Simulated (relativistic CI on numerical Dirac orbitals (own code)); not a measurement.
**Level scheme of Es+**

Calculated at this level of theory: Dirac-Coulomb-Breit CI, KLI orbitals optimised for each configuration, model QED, valence Slater integrals scaled by 0.85, P86 correlation energy added to each configuration (own radial code, finite nucleus).

Configuration list (outside the closed core [Rn]): 5f11 7s, 5f10 7s2, 5f12, 5f11 7p, 5f11 6d, 5f10 7s 6d, 5f11 7d, 5f10 7s 7p, 5f11 8s, 5f11 8p, 5f9 7s2 6d, 5f11 9s, 5f11 6f, 5f10 7p2, 5f11 8d, 5f11 9p, 5f11 10s, 5f11 9d, 5f10 8s2. Levels of other configurations are missing.

| No. | Configuration | Term | J | E (cm⁻¹) | % | Landé g | jj configuration (%) |
| --- | --- | --- | --- | --- | --- | --- | --- |
| 1 | 5f11 7s | 5I° | 8 | 0.0 | 90 | 1.238 | 5f7/2^5 7s (86) |
| 2 | 5f11 7s | 3I° | 7 | 1319.7 | 66 | 1.137 | 5f7/2^5 7s (87) |
| 3 | 5f10 7s2 | 5I | 8 | 3598.7 | 73 | 1.215 | 5f7/2^4 (78) |
| 4 | 5f11 7s | 3G° | 5 | 8720.7 | 40 | 1.237 | 5f7/2^5 7s (95) |
| 5 | 5f11 7s | 3F° | 4 | 9389.3 | 26 | 1.039 | 5f7/2^5 7s (95) |
| 6 | 5f11 7s | 3H° | 6 | 10179.7 | 48 | 1.172 | 5f7/2^5 7s (72) |
| 7 | 5f11 7s | 1H° | 5 | 10858.1 | 28 | 1.017 | 5f7/2^5 7s (74) |
| 8 | 5f11 7s | 5I° | 7 | 11166.8 | 72 | 1.165 | 5f5/2^5 5f7/2^6 7s (94) |
| 9 | 5f10 7s 6d | 7H | 8 | 11507.2 | 44 | 1.301 | 5f7/2^4 7s 6d3/2 (70) |
| 10 | 5f11 7s | 3I° | 6 | 11848.0 | 56 | 1.048 | 5f5/2^5 5f7/2^6 7s (89) |
| 11 | 5f10 7s 6d | 7I | 9 | 12063.5 | 60 | 1.286 | 5f7/2^4 7s 6d3/2 (53) |
| 12 | 5f10 7s 6d | 7G | 7 | 12310.6 | 42 | 1.333 | 5f7/2^4 7s 6d3/2 (78) |
| 13 | 5f11 7s | 3P° | 2 | 13647.0 | 34 | 1.499 | 5f7/2^5 7s (91) |
| 14 | 5f10 7s 6d | 7K | 10 | 13743.8 | 59 | 1.255 | 5f7/2^4 7s 6d3/2 (41) |
| 15 | 5f11 7s | 3D° | 1 | 14171.4 | 32 | 1.020 | 5f7/2^5 7s (94) |
| 16 | 5f10 7s2 | 5I | 7 | 14276.5 | 85 | 1.160 | 5f5/2^5 5f7/2^5 (85) |
| 17 | 5f10 7s 6d | 5H | 7 | 14767.1 | 24 | 1.240 | 5f7/2^4 7s 6d3/2 (64) |
| 18 | 5f10 7s2 | 3G | 5 | 14826.6 | 40 | 1.201 | 5f7/2^4 (83) |
| 19 | 5f10 7s 6d | 5I | 8 | 15373.8 | 23 | 1.193 | 5f7/2^4 7s 6d3/2 (63) |
| 20 | 5f10 7s 6d | 5G | 6 | 15376.0 | 25 | 1.241 | 5f7/2^4 7s 6d3/2 (68) |
| 21 | 5f10 7s 6d | 7L | 11 | 15611.4 | 76 | 1.248 | 5f7/2^4 7s 6d5/2 (81) |
| 22 | 5f10 7s 6d | 5K | 9 | 15719.6 | 25 | 1.170 | 5f7/2^4 7s 6d3/2 (54) |
| 23 | 5f10 7s 6d | 5L | 10 | 16735.7 | 45 | 1.197 | 5f7/2^4 7s 6d5/2 (62) |
| 24 | 5f10 7s2 | 5I | 6 | 17102.2 | 45 | 1.127 | 5f7/2^4 (44) |
| 25 | 5f10 7s2 | 3D | 2 | 17297.6 | 27 | 1.271 | 5f7/2^4 (90) |
| 26 | 5f10 7s 6d | 3L | 9 | 17764.2 | 33 | 1.139 | 5f7/2^4 7s 6d5/2 (46) |
| 27 | 5f11 7s | 5I° | 4 | 18178.3 | 38 | 0.890 | 5f5/2^5 5f7/2^6 7s (86) |
| 28 | 5f11 7s | 5F° | 5 | 18245.2 | 30 | 1.084 | 5f5/2^5 5f7/2^6 7s (89) |
| 29 | 5f11 6d | 5G° | 6 | 18436.1 | 51 | 1.255 | 5f7/2^5 6d3/2 (54) |
| 30 | 5f10 7s 6d | 3K | 8 | 18653.2 | 29 | 1.171 | 5f7/2^4 7s 6d5/2 (60) |
| 31 | 5f11 7s | 5F° | 3 | 19881.5 | 46 | 1.275 | 5f7/2^5 7s (55) |
| 32 | 5f10 7s 6d | 3I | 7 | 19895.7 | 19 | 1.206 | 5f7/2^4 7s 6d5/2 (50) |
| 33 | 5f11 6d | 5H° | 7 | 19959.8 | 77 | 1.255 | 5f7/2^5 6d3/2 (67) |
| 34 | 5f11 7s | 5F° | 2 | 20268.5 | 34 | 1.010 | 5f7/2^5 7s (57) |
| 35 | 5f10 7s 6d | 7G | 6 | 20353.5 | 17 | 1.189 | 5f7/2^4 7s 6d5/2 (62) |
| 36 | 5f11 7s | 3G° | 5 | 20410.9 | 28 | 1.052 | 5f5/2^5 5f7/2^6 7s (52) |
| 37 | 5f11 7s | 5G° | 6 | 20797.5 | 31 | 1.215 | 5f5/2^5 5f7/2^6 7s (36) |
| 38 | 5f11 7s | 5F° | 4 | 20926.8 | 63 | 1.283 | 5f5/2^5 5f7/2^6 7s (84) |
| 39 | 5f11 6d | 5L° | 10 | 21038.5 | 90 | 1.189 | 5f7/2^5 6d5/2 (88) |
| 40 | 5f11 6d | 3L° | 9 | 21306.2 | 40 | 1.135 | 5f7/2^5 6d3/2 (85) |
| 41 | 5f10 7s 6d | 5G | 5 | 21325.7 | 19 | 1.157 | 5f7/2^4 7s 6d5/2 (55) |
| 42 | 5f10 7s2 | 5F | 4 | 21607.1 | 31 | 1.138 | 5f7/2^4 (60) |
| 43 | 5f11 7s | 3F° | 3 | 21721.0 | 60 | 1.073 | 5f5/2^5 5f7/2^6 7s (84) |
| 44 | 5f11 6d | 5I° | 8 | 22007.7 | 62 | 1.205 | 5f7/2^5 6d3/2 (65) |
| 45 | 5f10 7s 6d | 5H | 7 | 22348.3 | 38 | 1.220 | 5f5/2^5 5f7/2^5 7s 6d3/2 (50) |

Energies count from the lowest computed level; ° marks odd parity. Filled j subshells are mostly left out of the jj labels.

The mean weight of the leading LS term, summed over parents, in these 45 levels is 45 %, and that of the leading jj configuration (from the same eigenvectors) 71 %, so jj coupling describes them better and the LS labels are nominal.

For a near-neutral ion this model can misplace configurations by up to about 10,000 cm⁻¹ (more where the count of f electrons changes) and terms by 10 to 25 % of their spread. Rates follow the energies as ν³ (E1, M1) or ν⁵ (E2), so they and the lifetimes can be off by large factors. The fine structure of a lone outer electron comes out too small, for d and f at times inverted, and misplaced configurations move strength between like terms.

LS names give the leading component of a level, which can be under half, so a name can repeat, a term be missing and a line seem to break the LS rules.

Time and hardware: the calculation behind this took 17 s (wall time) on one thread (processor not recorded).
